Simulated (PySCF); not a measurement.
Species: C₈H₁₀GeO.
SMILES with atom numbers: `[CH2:1]=[CH:2][c:3]1[cH:4][cH:5][c:6]([O:7][GeH3:8])[cH:9][cH:10]1` (hydrogens: H11, H12 on C1; H13 on C2; H14 on C4; H15 on C5; H16, H17, H18 on Ge8; H19 on C9; H20 on C10)

Computed, not measured: PySCF 2.14.0, PBE0-D3(BJ)/def2-SVP geometry optimisation, gas phase.

Problem. What internal coordinates does the optimisation give?

Solution. 
```json
{"bond": "C1=C2", "length (bohr)": "2.531"}
{"bond": "C2–C3", "length (bohr)": "2.770"}
{"bond": "C3–C4, C3–C10", "length (bohr)": "2.653"}
{"bond": "C4–C5, C9–C10", "length (bohr)": "2.624"}
{"bond": "C5–C6, C6–C9", "length (bohr)": "2.649"}
{"bond": "C6–O7", "length (bohr)": "2.543"}
{"bond": "O7–Ge8", "length (bohr)": "3.403"}
{"bond": "C1–H11", "length (bohr)": "2.064"}
{"bond": "C1–H12", "length (bohr)": "2.066"}
{"bond": "C2–H13", "length (bohr)": "2.072"}
{"bond": "C4–H14, C10–H20", "length (bohr)": "2.065"}
{"bond": "C5–H15, C9–H19", "length (bohr)": "2.065"}
{"bond": "Ge8–H16, Ge8–H17, Ge8–H18", "length (bohr)": "2.901"}
```

Bonds in one row agree within 0.02 bohr and their mean is given. A selection of angles:
```json
{"angle": "C2–C1–H11", "degrees": "120.9"}
{"angle": "C2–C1–H12", "degrees": "122.5"}
{"angle": "H11–C1–H12", "degrees": "116.6"}
{"angle": "C1–C2–C3", "degrees": "127.5"}
{"angle": "C1–C2–H13", "degrees": "118.0"}
{"angle": "C3–C2–H13", "degrees": "114.5"}
{"angle": "C2–C3–C4", "degrees": "123.2"}
{"angle": "C2–C3–C10", "degrees": "119.5"}
{"angle": "C4–C3–C10", "degrees": "117.3"}
{"angle": "C3–C4–C5", "degrees": "121.4"}
{"angle": "C3–C4–H14", "degrees": "119.8"}
{"angle": "C5–C4–H14", "degrees": "118.8"}
{"angle": "C4–C5–C6", "degrees": "120.7"}
{"angle": "C4–C5–H15", "degrees": "121.3"}
{"angle": "C6–C5–H15", "degrees": "118.1"}
{"angle": "C5–C6–O7", "degrees": "117.4"}
{"angle": "C5–C6–C9", "degrees": "118.6"}
{"angle": "O7–C6–C9", "degrees": "123.9"}
{"angle": "C6–O7–Ge8", "degrees": "125.3"}
{"angle": "O7–Ge8–H16", "degrees": "108.9"}
{"angle": "O7–Ge8–H17", "degrees": "102.5"}
{"angle": "H16–Ge8–H17", "degrees": "112.5"}
{"angle": "H17–Ge8–H18", "degrees": "112.6"}
{"angle": "C6–C9–C10", "degrees": "120.1"}
{"angle": "C6–C9–H19", "degrees": "120.5"}
{"angle": "C10–C9–H19", "degrees": "119.4"}
```

Dihedral angles: C1–C2–C3–C4 -3° (synperiplanar); C5–C6–O7–Ge8 179° (antiperiplanar). The mirror-image conformer, all signs reversed, is as good.

Of the pairs four or more bonds apart, H12···H14 is among the closest relative to their van der Waals radii: 2.19 Å, 91 % of the sum of Bondi's values. Ge8 (germanium bonded to O and 3 H) is distorted tetrahedral (angles from 102.5° to 112.6°). The C–C distances run from 1.339 Å (C1=C2, drawn double) to 1.466 Å (C2–C3, drawn single), a spread of 0.127 Å. The 6-membered ring C3–C4–C5–C6–C9–C10 has internal angles of 117.3° to 121.9°; it is planar, 0.00 Å rms from its mean plane, widest ring torsion 0°.

Point group: near Cs, missed by 0.22 Å at most; the miss may be what the optimiser left on a soft mode. Whether it is a minimum is left open (no frequencies). One conformer, not necessarily the lowest.

Cost: about 8 min of CPU time on one thread; the machine was shared, so the figure is rough. That covers the optimisation of the geometry.
